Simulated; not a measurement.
Reactions of Cl₂F₂Hf (`[F][Hf]([F])([Cl])[Cl]`).

Gas-phase electronic energies from the program, PBE0-D4/def2-TZVP geometries. CBS: MP2 limit from def2 TZ/QZ plus the TZ coupled-cluster correction, frozen cores. This one scheme is used for every species. Functionals use def2-TZVPP. B3LYP here is the variant with VWN-RPA as its local correlation; programs differ in this. Elements past krypton have def2 core potentials. For Br, Hf, I, Mo, Sc outer-core shells are correlated without core-valence functions, which leaves a few kJ/mol of doubt a bond. Scalar relativity is left out up to krypton. One conformer a species, not always the lowest.

```json
{"reaction": "`[F][Hf]([F])([Cl])[Cl]` + `C[N](C)[Sc]([F])[O][SiH3]` → `C[N](C)[Hf]([F])([Cl])[Cl]` + `[F][Sc]([F])[O][SiH3]`", "CCSD(T)/CBS(def2) (kcal/mol)": "-5.8"}
{"reaction": "`[F][Hf]([F])([Cl])[Cl]` + HCl → `[F][Hf]([Cl])([Cl])[Cl]` + H–F", "CCSD(T)/CBS(def2) (kcal/mol)": "3.2"}
{"reaction": "`[F][Hf]([F])([Cl])[Cl]` + `IC1=C[SiH2]1` → `[F][Hf]([F])([Cl])[I]` + `ClC1=C[SiH2]1`", "CCSD(T)/CBS(def2) (kcal/mol)": "8.8"}
{"reaction": "`[F][Hf]([F])([Cl])[Cl]` + `FB(Br)Br` → `[F][Hf]([F])([F])[Cl]` + `ClB(Br)Br`", "CCSD(T)/CBS(def2) (kcal/mol)": "8.8"}
{"reaction": "`[F][Hf]([F])([Cl])[Cl]` + `C=C(O)CS` → `[OH][Hf]([F])([Cl])[Cl]` + `C=C(F)CS`", "CCSD(T)/CBS(def2) (kcal/mol)": "11.9"}
{"reaction": "`[F][Hf]([F])([Cl])[Cl]` + `C[N]=[Mo](=[O])([OH])[N](C)C` → `C[N](C)[Hf]([F])([Cl])[Cl]` + `C[N]=[Mo](=[O])([OH])[F]`", "CCSD(T)/CBS(def2) (kcal/mol)": "?"}
{"reaction": "`[F][Hf]([F])([Cl])[Cl]` + NH₃ → `[NH2][Hf]([F])([F])[Cl]` + HCl", "CCSD(T)/CBS(def2) (kcal/mol)": "21.3"}
{"reaction": "`[F][Hf]([F])([Cl])[Cl]` + `C=COCCC` → `[CH3][Hf]([F])([F])[Cl]` + `C=COCCCl`", "CCSD(T)/CBS(def2) (kcal/mol)": "?"}
{"reaction": "`[F][Hf]([F])([Cl])[Cl]` + `c1ccccc1` → `[F][Hf]([F])([Cl])[c]1ccccc1` + HCl", "CCSD(T)/CBS(def2) (kcal/mol)": "45.5"}
{"reaction": "`[F][Hf]([F])([Cl])[Cl]` + `C#C` → `C#[C][Hf]([F])([Cl])[Cl]` + H–F", "CCSD(T)/CBS(def2) (kcal/mol)": "?"}
```

Task: Fill in the missing values. (Best estimate.)

Result: The calculation gave: `[F][Hf]([F])([Cl])[Cl]` + `C[N]=[Mo](=[O])([OH])[N](C)C` → `C[N](C)[Hf]([F])([Cl])[Cl]` + `C[N]=[Mo](=[O])([OH])[F]`: +11.1 kcal/mol; `[F][Hf]([F])([Cl])[Cl]` + `C=COCCC` → `[CH3][Hf]([F])([F])[Cl]` + `C=COCCCl`: +51.0 kcal/mol; `[F][Hf]([F])([Cl])[Cl]` + `C#C` → `C#[C][Hf]([F])([Cl])[Cl]` + H–F: +33.6 kcal/mol.

Largest T1 diagnostic: 0.022, for `C[N]=[Mo](=[O])([OH])[F]`.

Wall times of runs on species here (2 to 18 atoms): PBE0-D4/def2-TZVPP single point (27 runs), 0.15 to 10 s each on 2 to 8 threads, plus one NVIDIA H100 GPU for 6 of the runs; PBE0-D4/def2-TZVP relaxation (27 runs), 0.65 s to 2.5 min each on 2 to 8 threads, plus one NVIDIA H100 GPU for 7 of the runs; CCSD(T)/def2-TZVPP single point (27 runs), 0.25 s to 8.1 min each on 2 to 8 threads, plus one NVIDIA H100 GPU for 8 of the runs; PBE0-D4/def2-TZVP vibrational analysis (22 runs), 1.2 s to 4.2 min each on 2 to 8 threads, plus one NVIDIA H100 GPU for 4 of the runs. They ran on various AMD EPYC, Arm Neoverse and Intel Xeon processors (where recorded). Some hosts and some GPUs were shared, so the times are rough. The program was a development build.
